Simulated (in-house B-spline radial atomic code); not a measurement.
Configurations of the meitnerium ion Mt⁸⁺, with energies counted from [Rn] 5f14 (6d3/2)1. All numbers are computed (Dirac-Hartree-Fock, average of each configuration as written; Fermi nucleus of rms radius 6.01962 fm) with a B-spline radial code for spherical atoms, not measured. Energies include first-order Breit, QED and recoil terms.

Occupations are held fixed; configurations that lie above the ionisation limit could autoionise.

```tsv
configuration	E - E(ref) (eV)	highest orbital	its <r> (bohr)
[Rn] 5f14 (7d5/2)1	51.069	7d5/2	2.966
[Rn] 5f14 (10p1/2)1	84.208	10p1/2	7.426
[Rn] 5f14 (10g7/2)1	96.959	10g7/2	14.3
[Rn] (5f5/2)5 (5f7/2)8 (6d5/2)1 (6g9/2)1	139.79	6g9/2	4.097
[Xe] (4f5/2)6 (4f7/2)7 5d10 5f14 6s2 6p6 (6d5/2)1 (9g7/2)1	981.88	9g7/2	11.04
[Xe] (4f5/2)6 (4f7/2)7 5d10 5f14 6s2 6p6 (6d5/2)1 (10g7/2)1	984.75	10g7/2	14.05
[Xe] (4f5/2)5 (4f7/2)8 5d10 5f14 6s2 6p6 (6d5/2)1 9s1	989.09	9s1/2	4.977
```

Problem. Order these further configurations by energy, lowest first.
A. [Rn] 5f14 (6d5/2)1
B. [Rn] 5f14 (8f5/2)1
C. [Xe] 4f14 5d10 5f14 6s2 (6p1/2)1 (6p3/2)4 (6d5/2)1 (7p3/2)1
D. [Rn] (5f5/2)6 (5f7/2)7 (6d5/2)1 (7p1/2)1
E. [Xe] 4f14 5d10 5f14 6s2 (6p1/2)1 (6p3/2)4 (6d3/2)1 (9d5/2)1

Solution. A (3.3834 eV), B (79.995 eV), D (83.499 eV), C (120 eV), E (165.79 eV).

Problem. How far above the reference does [Rn] 5f14 7s1 lie?

Solution. 13.004 eV; its least bound orbital is 7s1/2 with <r> = 1.991 bohr.

Problem. How far above the reference does [Rn] (5f5/2)5 (5f7/2)8 (6d3/2)1 (10p3/2)1 lie?

Solution. 146.35 eV; its least bound orbital is 10p3/2 with <r> = 7.871 bohr.

Cost: 15 timed runs behind this took 2.3 to 3.2 s of wall time each (median 2.7 s), on one thread (processor not recorded).
